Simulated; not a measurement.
Isoelectronic series with 1 electrons, all held in the configuration 1s1, which need not be the ground one along the series. Method: scalar-relativistic Kohn-Sham, PBE, spin-polarised, spherical densities, point nucleus; open shells are filled with parallel spins first (spin-orbit coupling, left out, can overturn this in heavy ions); computed with a radial shooting solver on a logarithmic mesh with Libxc functionals. Total energies (hartree) and mean radii <r> (bohr):

ion,E (hartree),1s up
H,-0.50000,1.542
C5+,-17.97635,0.2510
S15+,-128.34289,0.09349
Sc20+,-221.68307,0.07096
Fe25+,-340.94188,0.05706
Ga30+,-486.62687,0.04760
Kr35+,-659.37611,0.04072
Nb40+,-859.97313,0.03549
Pd45+,-1089.36619,0.03137
Sb50+,-1348.69325,0.02802
Ba55+,-1639.3143,0.02524
Pm60+,-1962.8533,0.02289
Dy65+,-2321.2536,0.02086
Lu70+,-2716.8509,0.01910
Os75+,-3152.4732,0.01754
Tl80+,-3631.5773,0.01614
Rn85+,-4158.4423,0.01487
Pa90+,-4738.4511,0.01372
Cm95+,-5378.5125,0.01265
Md100+,-6087.7233,0.01165

Time and hardware: 20 timed runs behind this took 0.04 to 0.07 s of wall time each (median 0.06 s), on one thread (processor not recorded).
